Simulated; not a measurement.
All-electron atom: At3+ in [Hg] 6p2. All-electron calculation, scalar-relativistic Kohn-Sham, BLYP, spin-polarised, spherical densities, finite nucleus; open shells are filled with parallel spins first (spin-orbit coupling, left out, can overturn this in heavy ions); Fermi nuclear charge, rms radius 5.5391 fm. Program: a radial shooting solver on a logarithmic mesh with Libxc functionals.

Normalised radial functions P(r) = r R(r), r in bohr:

r            5p up  5d down  6s down
0.0005923   0.0015   0.0000   0.0312
0.000927    0.0031   0.0000   0.0430
0.001451    0.0065   0.0000   0.0579
0.002271    0.0134   0.0001   0.0754
0.003555    0.0274   0.0004   0.0928
0.005564    0.0549   0.0014   0.1034
0.008708    0.1056   0.0046   0.0943
0.01363     0.1883   0.0144   0.0479
0.02133     0.2926   0.0419  -0.0436
0.03339     0.3479   0.1096  -0.1414
0.05226     0.1998   0.2383  -0.1288
0.0818     -0.2225   0.3777   0.0764
0.128      -0.4805   0.3020   0.2207
0.2004      0.1047  -0.1873  -0.0874
0.3136      0.7057  -0.5703  -0.2920
0.4909     -0.2171   0.0057   0.2725
0.7684     -1.2455   0.9371   0.3418
1.203      -0.7995   0.9652  -0.5612
1.882      -0.1594   0.3925  -0.8434
2.946      -0.0080   0.0610  -0.3422
4.611      -0.0001   0.0025  -0.0387
7.217      0.0000   0.0000  -0.0007

5p up: eigenvalue -146.78 eV, 3 radial nodes at r = 0.0662, 0.190, 0.459 bohr, <r> = 0.894 bohr, 90 % of the charge inside 1.28 bohr. 5d down: eigenvalue -69.110 eV, 2 radial nodes at r = 0.174, 0.490 bohr, <r> = 1.11 bohr, 90 % of the charge inside 1.64 bohr. 6s down: eigenvalue -46.425 eV, 5 radial nodes at r = 0.0176, 0.0714, 0.184, 0.410, 0.927 bohr, <r> = 1.85 bohr, 90 % of the charge inside 2.64 bohr.

Run time: the calculation behind this took 0.46 s on one thread (processor not recorded).
